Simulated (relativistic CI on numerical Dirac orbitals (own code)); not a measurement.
Calculated at this level of theory: Dirac-Coulomb-Breit CI, separate exchange-only KLI orbitals for each configuration, model QED (radiative potential, 1s self-energy scaled to tabulated hydrogen-like ionisation energies), unscaled Slater integrals (own radial code, finite nucleus).

The strongest absorption lines from the ground level of an ion, among the configurations computed and to levels below about 1400 eV (vacuum wavelength in Å, gf): 17.862 (0.19), 25.883 (1.4), 32.134 (3.4), 58.192 (3.3), 79.516 (0.056).

Q: Which ion is it?
A. Db³⁷⁺
B. Mt⁴³⁺
C. Mt³⁹⁺
D. Mt⁴¹⁺

A: D. Mt⁴¹⁺ has 68 electrons and the ground level 5s2.5p6 1S_0; the strongest line goes to 5s2.5p5.5d 3D°_1. The pattern of lines fixes the number of electrons, and along that sequence the line energies rise steadily with the charge (about as its square where n changes within one kind of shell, about linearly where n is kept but much faster in heavy ions where fine structure, which grows about as Z⁴, sets the gap, and irregularly where shells cross), which fixes Z. Configurations outside the model, such as inner-shell arrays, can give stronger lines. At this charge energies of transitions that change n are usually good to better than 1 %, and those within a shell (Δn = 0) to a few per cent.

LS names give the leading component of a level, which can be under half, so a name can repeat, a term be missing and a line seem to break the LS rules.

Timing: the run behind this took 1.4 s of wall time on one thread of Arm Neoverse V1. The host was shared with other jobs, which can slow a run.
